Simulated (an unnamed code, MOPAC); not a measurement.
adamantane-like cage (HSn)3(benzylSn)S6, neutral singlet in the gas phase. In the def2 sets core potentials replace the inner electrons of Sn.

Z-matrix (Å, degrees):
```
Sn
C 1 2.1618
H 2 1.0992 1 106.10
H 2 1.0992 3 109.04 1 -113.65
C 2 1.4912 3 113.14 4 -126.87
C 5 1.4019 2 120.65 3 -28.60
C 6 1.3919 5 120.74 2 -177.67
H 7 1.0925 6 119.65 5 -179.90
H 6 1.0935 7 119.76 8 0.29
C 7 1.3939 8 120.13 6 179.94
H 10 1.0923 7 120.22 8 0.03
C 10 1.3942 11 120.22 7 179.90
C 12 1.3919 10 120.25 11 -179.91
H 12 1.0925 13 119.64 5 179.82
H 13 1.0935 12 119.78 14 -0.39
S 1 2.4236 2 105.70 3 72.63
Sn 16 2.4130 1 103.70 2 179.09
H 17 1.7062 16 106.92 1 179.51
S 17 2.4190 18 106.42 16 -119.92
Sn 19 2.4172 17 103.84 18 -179.80
H 20 1.7062 19 106.60 17 179.90
S 20 2.4141 21 106.96 19 -120.27
S 20 2.4192 21 106.35 19 119.54
Sn 23 2.4175 20 103.89 21 -179.57
H 24 1.7062 23 106.53 20 179.73
S 24 2.4154 25 106.99 23 -120.02
S 24 2.4171 25 106.59 23 120.08
```
Charge 0, multiplicity 1.

All levels are single points at this geometry (PBE0-D3(BJ)/def2-SVP); Pople sets use spherical d functions. Orbital energies aren't observables, and empty levels follow the basis.

CAM-B3LYP-D3(BJ)/def2-SVP in the unnamed code gives gap (eV) = 7.12.

### Question
Estimate the gap (eV) from each of these levels: B3LYP-D3(BJ)/def2-SVP in the unnamed code; PBE-D3(BJ)/def2-SVP in the unnamed code; AM1 in MOPAC; PM3 in MOPAC; PM6 in MOPAC; PM7 in MOPAC.

### Answer

```
level                            gap (eV)
-------------------------------  --------
B3LYP-D3(BJ)/def2-SVP in unnamed     4.57
PBE-D3(BJ)/def2-SVP in unnamed       3.28
AM1 in MOPAC                         5.20
PM3 in MOPAC                         5.82
PM6 in MOPAC                         7.00
PM7 in MOPAC                         7.21
```
